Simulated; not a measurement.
Values are calculated unless marked as measured or tabulated.
All-electron atom: Ts I in [Rn] 5f14 6d10 7s2 7p5 (a chosen configuration; the ground configuration is not known). Code: a radial shooting solver on a logarithmic mesh with Libxc functionals. Model: scalar-relativistic Kohn-Sham, PBE, spin-polarised, spherical densities, point nucleus; open shells are filled with parallel spins first (spin-orbit coupling, left out, can overturn this in heavy ions).

X-ray form factor f0, the Fourier transform of the density (f0(0) = 117):

sin(theta)/lambda (1/angstrom)  f0 (electrons)
0.05                                   115.284
0.1                                    110.935
0.15                                   105.446
0.2                                     99.821
0.25                                    94.436
0.3                                     89.372
0.4                                     80.220
0.5                                     72.348
0.6                                     65.656
0.8                                     55.057
1                                       47.107
1.25                                    39.759
1.5                                     34.398
2                                       26.639

The run behind this needed 0.43 s of wall time on one thread of Arm Neoverse V2. The host was shared, so the time is rough.
